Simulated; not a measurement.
Consider the formal exchange of groups at a C–O bond: `BOC#CS` + dimethylamine → `CNCC#CS` + `BO`.

Program: an electronic-structure code. Geometries: PBE0-D4/def2-TZVP. ΔE: electronic, gas phase. CCSD(T)/CBS adds triple-zeta CCSD(T) − MP2 to the extrapolated MP2 energy (def2 sets, frozen cores). This one scheme is used for every species. Functionals use def2-TZVPP. Each species was taken in one conformer, which may not be the lowest.

```csv
species,r2SCAN-D4 energy (Eh)
`BOC#CS`,-576.16436
`CNC`,-135.12984
`CNCC#CS`,-609.43712
`BO`,-101.89121
```

(1) Work out ΔE.

Largest T1 diagnostic among the species: 0.015.

## Answers

(1) ΔE = (-609.43712) + (-101.89121) − (-576.16436) − (-135.12984) = -0.03413 Eh = -89.6 kJ/mol. CCSD(T)/CBS gives -98.5 kJ/mol.

At CCSD(T), def2-SVP lies +7.5 kJ/mol from the extrapolated value and def2-TZVPP +1.4 kJ/mol. From BLYP to BHLYP (50 % exact exchange), in def2-TZVPP and without D4, ΔE moves by −6.4 kJ/mol.

Wall times of runs on species here: PBE0-D4/def2-TZVP vibrational analysis (4 runs), 13 s to 2.6 min each. They ran on 2 to 4 threads of AMD EPYC 9R45 or Arm Neoverse V1 (where recorded). Some shared hosts; development build.
